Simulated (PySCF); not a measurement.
Spinor energies of Rf⁹⁸⁺ (rutherfordium, charge +98)

Start: [He] 2s2 2p2; 2p1/2 filled at m_j = -1/2, +1/2. Calculated with PySCF 2.14 in an uncontracted even-tempered set (16 s from 110 bohr⁻², ratio 2.4; 14 p from 140 bohr⁻², ratio 2.4; 5 d from 460 bohr⁻², ratio 2.6; 4 f from 690 bohr⁻², ratio 2.6): generalised Hartree-Fock with the X2C-1e Hamiltonian and a Gaussian nucleus; one run each with spin-orbit coupling (SO) switched off, then screened by Boettger's factors.

```tsv
spinor shell	electrons	ε, spin-free (eV)	ε, screened SO (eV)	weight of nominal j (screened SO)	rms radius, screened SO (bohr)
1s1/2	2	-171776.3	-171447.6	1.000	0.0124
2s1/2	2	-43365.4	-43262.3	1.000	0.0495
2p1/2	2	-37081.0	-42754.0	1.000	0.0407
```

```csv
quantity,spin-free,screened SO
E (hartree),-18979.23602,-19402.52516
M_J,0,0
⟨J²⟩,2.000,0.000
⟨L²⟩,2.000,1.333
⟨S²⟩,2.000,1.333
```

Breit and QED terms are absent; they matter most for the inner s and p1/2 levels.

Densities and radii are taken from the X2C orbitals without a picture-change correction, which distorts them close to the nucleus.

Without spin-orbit coupling the j labels of p, d and f shells carry no meaning; the spin-free column gives the mean over the occupied spinors of each nl shell.

Run times: of two timed runs behind this, the shorter needed 7.6 s of wall time and the longer 11 s, on one thread of Arm Neoverse V2. The hosts were shared, so the times are rough. Work shared with other runs, such as the integrals, isn't counted.
